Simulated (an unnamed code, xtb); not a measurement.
PBE against PBE0 for C2H9ClSi2 (SMILES C[SiH2][SiH2]CCl), multiplicity 1. Each level is taken at its own relaxed geometries (xtb for GFN2-xTB; the unnamed code for the rest; where no basis is named, def2-TZVP; DFT functionals carry a dispersion term only where D3 is named).

The structure compared is the lowest at PBE0 among those that both levels reach and that pass the checks made (modes over 15 cm⁻¹, clear bonding, no singlet with degenerate open orbitals and, where defined, T1 under 0.022 for singlets or 0.03 for open shells and <S²> within 0.1 of the pure value). Its geometry at PBE0:

```xyz
14

C      2.1224    -0.0442     0.7396
Si     1.0998     0.4220    -0.7607
Si    -1.0211    -0.5806    -0.8139
C     -2.2135     0.1847     0.4430
Cl    -1.5670     0.0161     2.1021
H      2.2742    -1.1248     0.7835
H      3.1018     0.4378     0.6977
H      1.6205     0.2655     1.6579
H      1.8049     0.0182    -2.0115
H      0.9052     1.8999    -0.8229
H     -0.9396    -2.0421    -0.5407
H     -1.6378    -0.3959    -2.1609
H     -3.1870    -0.3061     0.4259
H     -2.3626     1.2494     0.2609
```
Charge 0, spin multiplicity 1.

```
quantity                                                                                                                   GFN2-xTB    PBE   PBE0  PBE − PBE0
-------------------------------------------------------------------------------------------------------------------------  --------  -----  -----  ----------
C[SiH2][SiH2]CCl (C1) above C[SiH2][SiH2]CCl (C1) [another conformation, C–Si–Si–C torsions 171° against 73°] (kcal/mol)       -0.1    0.4    0.4         0.0
C[SiH2][SiH2]CCl (C1) above C[SiH2][SiH2]CCl (C1) [another conformation, Cl–C–Si–Si torsions 180° against 59°] (kcal/mol)         -    0.5    0.6        -0.1
mean Cl–C bond (Å)                                                                                                            1.786  1.808  1.789      +0.019
mean C–H bond (Å)                                                                                                             1.087  1.098  1.091      +0.007
mean C–Si bond (Å)                                                                                                            1.909  1.896  1.884      +0.012
mean Si–H bond (Å)                                                                                                            1.471  1.501  1.491      +0.009
mean Si–Si bond (Å)                                                                                                           2.319  2.355  2.347      +0.008
highest mode (cm⁻¹)                                                                                                            3038   3068   3151         -83
harmonic zero-point energy (kcal/mol)                                                                                         60.62  60.46  62.36       -1.90
```

A dash: that level gave no like point that passes the checks.

Energy differences are electronic, without zero-point terms. The ab initio and DFT runs are restricted. Only some starts were tried; other isomers or loose complexes may lie lower. Modes are matched by rank, not by symmetry. 

PBE0 is itself an approximate functional, so these are differences between two approximations. Differences are taken before rounding.
Bonds are judged by distance (1.2 times the sum of covalent radii, 1.32 for bridging hydrogen, 1.5 where pieces are held stiffly; atoms across a flat four-ring of two O, N, S or halogen bridges, and doubly bridged s-block atoms, are not joined).
